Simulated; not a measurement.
The same hydrogenolysis along the group B, Al, In.

Program: an electronic-structure code. Geometries: PBE0-D4/def2-TZVP. ΔE: electronic, gas phase. CCSD(T)/CBS adds triple-zeta CCSD(T) − MP2 to the extrapolated MP2 energy (def2 sets, frozen cores). This one scheme is used for every species. Functionals use def2-TZVPP. Elements past krypton have def2 core potentials. For Br, In outer-core shells are correlated without core-valence functions, which leaves a few kJ/mol of doubt a bond. Scalar relativity is left out up to krypton. One conformer a species, not always the lowest.

```
                                 reaction  r2SCAN-D4 (eV)  PBE0-D4 (eV)  B97M-V (eV)  CCSD(T)/def2-SVP (eV)
               `COBBr` + H₂ → `BOC` + HBr            0.74          0.68         0.67                   0.60
`C[O][AlH][Br]` + H₂ → `C[O][AlH2]` + HBr            1.64          1.57         1.43                   1.46
`C[O][InH][Br]` + H₂ → `C[O][InH2]` + HBr            1.31          1.26         1.17                   1.19
```

Task: Give the CCSD(T)/CBS values in the same order. (An estimate is asked.)

Result: the program gave: 0.69, 1.61, 1.34 eV.

Largest T1 diagnostic: 0.017, for `C[O][InH2]`.

Wall-clock times of runs on species here (2 to 8 atoms): PBE0-D4/def2-TZVPP single point (8 runs), 0.05 to 2.5 s each; PBE0-D4/def2-TZVP vibrational analysis (8 runs), 0.15 to 93 s each. They ran on 2 to 4 threads of various AMD EPYC and Arm Neoverse processors (where recorded). Some hosts were shared with other jobs. The program was a development build.
